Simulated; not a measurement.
Species: Ba+. Configuration: [Kr] 4d10 5s2 5p5 6s2 (not the ground configuration).

Calculated with a radial shooting solver on a logarithmic mesh with Libxc functionals: scalar-relativistic Kohn-Sham, Wu-Cohen GGA, spin-polarised, spherical densities, point nucleus; open shells are filled with parallel spins first (spin-orbit coupling, left out, can overturn this in heavy ions).

Energy parts (eV):
part                      energy
total                 -221334.06
kinetic                233661.59
electron-nucleus      -535022.35
Hartree                 85366.69
exchange-correlation    -5339.99

Orbitals (lengths in bohr, moments of r in powers of bohr; r(90%) holds 90 % of the orbital's charge):
orbital  occ.  eigenvalue (eV)  r(90%)      <r^2>   <1/r>
1s up       1        -37267.31  0.0461  0.0008886   60.69
1s down     1        -37267.25  0.0461  0.0008886   60.69
2s up       1        -5899.829   0.170    0.01421   13.96
2s down     1        -5899.799   0.170    0.01421   13.96
2p up       3        -5292.444   0.157    0.01129   13.27
2p down     3        -5292.395   0.157    0.01129   13.27
3s up       1        -1253.985   0.429    0.09745   5.042
3s down     1        -1253.934   0.429    0.09745   5.042
3p up       3        -1059.248   0.435    0.09750   4.783
3p down     3        -1059.190   0.435    0.09749   4.783
3d up       5        -776.1195   0.418    0.08391   4.534
3d down     5        -776.0648   0.417    0.08391   4.534
4s up       1        -254.7374   0.969     0.5123   2.085
4s down     1        -254.6199   0.969     0.5122   2.085
4p up       3        -191.8917    1.04     0.5822   1.920
4p down     3        -191.7679    1.04     0.5818   1.920
4d up       5        -100.6274    1.21     0.7433   1.655
4d down     5        -100.4624    1.20     0.7413   1.657
5s up       1         -43.9283    2.31      2.914  0.8184
5s down     1         -43.1664    2.31      2.915  0.8197
5p up       3         -28.4441    2.70      3.905  0.7014
5p down     2         -27.6780    2.72      3.937  0.6999
6s up       1          -9.1041    5.69      17.81  0.3169
6s down     1          -8.9821    5.74      18.15  0.3130

The highest occupied level is 6s down at -8.982 eV. Summed over all electrons, <r^2> = 75.04 bohr^2, which gives a Langevin (diamagnetic) susceptibility term of -59.4 x 10^-6 cm^3/mol.

The run behind this took 0.24 s of wall time on one thread (processor not recorded).
